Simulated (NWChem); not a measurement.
|  | SMILES | formula | geometry optimised at |
|---|---|---|---|
| A | O=[Se]=O | SeO2 | B3LYP/6-31G* (spherical d) |
| B | [Cl][GeH]([Cl])[Cl] | GeHCl3 | PBE0/def2-SVP |
| C | C[Se]C | C2H6Se | PBE0/def2-SVP |
| D | [Cl][GeH2][Cl] | GeH2Cl2 | PBE0/def2-SVP |

**Question.** Rank by static isotropic polarisability, lowest first, as NWChem gives it at B3LYP/def2-SVPD.

**Answer.** A (32.3 bohr³), C (56.3 bohr³), D (59.2 bohr³), B (71.8 bohr³)
